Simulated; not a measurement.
A set of 12 reactions (redistribution), with CCSD(T)/CBS values in kJ/mol:

```csv
reaction,ΔE
`[NH2][Al]([F])[SiH3]` + `CO[SiH2][SnH3]` → `C[O][Al]([NH2])[SiH3]` + `F[SiH2][SnH3]`,21.2
`C[Se]BCl` + `CNBF` → `CNBCl` + `C[Se]BF`,1.9
`[GeH3][GeH3]` + `C=CC([SiH3])=S` → `[SiH3][C](=S)[GeH3]` + `C=[CH][GeH3]`,50.7
`[F][Ga]([Br])[Br]` + `[Li][N](C)C` → `C[N](C)[Ga]([F])[Br]` + `[Li][Br]`,-149.3
`C[C](F)(Cl)[SnH3]` + `C=[N][GeH3]` → `C=[N][SnH3]` + `C[C](F)(Cl)[GeH3]`,-0.4
`O[SiH](O)O[SiH](F)F` + `F[SiH3]` → `F[SiH2]F` + `O[SiH](O)O[SiH2]F`,12.4
`C[CH2][AlH][OH]` + `[F][Mg][O][SiH3]` → `C[CH2][Al]([OH])[F]` + `[MgH][O][SiH3]`,-21.2
`[CH3][GeH]([CH3])[Cl]` + `B[CH2][Al]([CH3])[CH3]` → `[BH2][GeH]([CH3])[CH3]` + `[CH3][Al]([CH3])[CH2]Cl`,208.2
`Cl[SiH2][SiH2][GeH3]` + `C=[CH][AlH][NH2]` → `C=[CH][AlH][SiH2]Cl` + `N[SiH2][GeH3]`,61.2
`[O]=[V]([OH])([OH])[F]` + `OCN[SiH3]` → `[O]=[V]([OH])([OH])[OH]` + `FCN[SiH3]`,14.8
`[NH2][Al]([F])[SiH3]` + `B1CO1` → `[NH2][AlH][SiH3]` + `FC1BO1`,258.7
`C#C[CH2][AlH][CH2]O` + `C[SiH2][SiH](F)Cl` → `C[SiH2][AlH][CH2]O` + `C#CC[SiH](F)Cl`,-18.1
```

Computed with an electronic-structure code on PBE0-D4/def2-TZVP structures; ΔE is electronic, products minus reactants. CCSD(T)/CBS is the MP2 limit (def2-TZVPP, def2-QZVPP) plus CCSD(T) − MP2 in def2-TZVPP, frozen cores. This one scheme is used for every species. DFT in def2-TZVPP. B3LYP here is the variant with VWN-RPA as its local correlation; programs differ in this. def2 core potentials past Kr. For Br, Ga, Ge, Li, Mg, Se, Sn, V outer-core shells are correlated without core-valence functions, which leaves a few kJ/mol of doubt a bond. Scalar relativity is left out up to krypton. One conformer a species, not always the lowest. Close contacts that the SMILES don't draw, and that count in the energies: Cl···Al 2.50 Å in `[CH3][Al]([CH3])[CH2]Cl`.

(1) Give the mean, mean absolute and largest difference (level minus CCSD(T)/CBS, kJ/mol) for: PBE-D4, r2SCAN-D4, PBE0-D4, B3LYP-D4, ωB97X-V, r2SCAN, PBE0, HF/def2-TZVPP, SCS-MP2/def2-TZVPP, CCSD/def2-TZVPP, HF/def2-QZVPP, MP2/def2-QZVPP, HF/CBS(def2), MP2/CBS(def2). (Best estimate.)

The largest T1 diagnostic in the set is 0.032, for `[O]=[V]([OH])([OH])[OH]` (customary mark 0.02).

CCSD(T)/CBS is a level of theory with its own doubt, and the functionals carry their triple-zeta basis error, so these figures describe this set and don't rank the functionals.

Results:

(1) Computed: 
```csv
level,mean,mean absolute,largest
PBE-D4,2.4,7.3,23.8
r2SCAN-D4,2.8,5.8,18.5
PBE0-D4,1.7,6.3,18.3
B3LYP-D4,2.1,5.2,14.2
ωB97X-V,-0.3,4.0,-15.6
r2SCAN,2.8,5.8,18.4
PBE0,1.7,6.6,18.5
HF/def2-TZVPP,-2.2,4.8,9.8
SCS-MP2/def2-TZVPP,0.5,2.6,-5.8
CCSD/def2-TZVPP,-0.8,2.6,-6.4
HF/def2-QZVPP,-1.4,4.5,11.0
MP2/def2-QZVPP,2.8,3.1,11.4
HF/CBS(def2),-1.3,4.5,11.2
MP2/CBS(def2),2.7,3.2,11.3
```

Wall-clock times of runs on species here (2 to 15 atoms): PBE-D4/def2-TZVPP single point (47 runs), 0.45 to 5.5 s each on 2 to 4 threads, plus one NVIDIA H100 GPU for 2 of the runs; r2SCAN-D4/def2-TZVPP single point (47 runs), 0.85 to 11 s each on 2 to 4 threads, plus one NVIDIA H100 GPU for 2 of the runs; MP2/def2-QZVPP single point (41 runs), 3.4 to 45 s each on 2 to 4 threads, plus one NVIDIA H100 GPU for 3 of the runs; PBE0-D4/def2-TZVP vibrational analysis (32 runs), 4 s to 2.7 min each on 2 to 4 threads, plus one NVIDIA H100 GPU for 2 of the runs. They ran on various AMD EPYC, Arm Neoverse and Intel Xeon processors (where recorded). Some hosts and some GPUs were shared, so the times are rough. The program was a development build.
